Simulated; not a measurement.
Input:

Input:
```yaml
crystal:
  periodic: [false, false, false]
  atoms:
    - {symbol: F, position_ang: [0.05224524, -0.11262813, -1.41362780]}
    - {symbol: H, position_ang: [-0.00015039, -0.21968391, -0.48950320]}
    - {symbol: F, position_ang: [-0.05488870, 0.03424499, 1.29652187]}
    - {symbol: H, position_ang: [0.02394154, 0.92513222, 1.54345662]}
basis:
  gaussian:
    orbitals: def2-TZVP
hamiltonian:
  xc: {name: SVWN5}
relax: {f_tol: 0.003, max_steps: 100}
```

Q: Which total energy does the run end on?

A: -199.69503 Eh (SVWN5/def2-TZVP). The basis has 74 functions.
